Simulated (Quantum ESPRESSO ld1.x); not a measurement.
Results of a calculation; reference values are marked as such.
The aim is the uranium ion U+ in [Rn] 5f3 7s2. What will ld1.x (Quantum ESPRESSO 7.5) do with this input?

```
 &input
    zed=92.0,
    iswitch=1,
    rel=1,
    dft='PBESOL',
    config='[Rn] 5f3 7s2 8s1',
    prefix='ld1',
    max_out_wfc=37,
    file_charge='ld1.rho',
 /
```

Answer. Refused. The program stops in el_config with "wrong main quantum number": the config string takes n from 1 to 7 alone.

Output (excerpt):

```
     Program LD1 v.7.5 starts

 %%%%%%%%%%%%%%%%%%%%%%%%%%%%%%%%%%%%%%%%%%%%%%%%%%%%%%%%%%%%%%%%%%%%%%%%%%%%%%
     Error in routine el_config (18):
     wrong main quantum number
 %%%%%%%%%%%%%%%%%%%%%%%%%%%%%%%%%%%%%%%%%%%%%%%%%%%%%%%%%%%%%%%%%%%%%%%%%%%%%%

     stopping ...
```

Run on one thread of a shared host, so times are rough (Intel(R) Xeon(R) Processor @ 2.60GHz): 0.46 s of CPU time, 0.49 s wall.
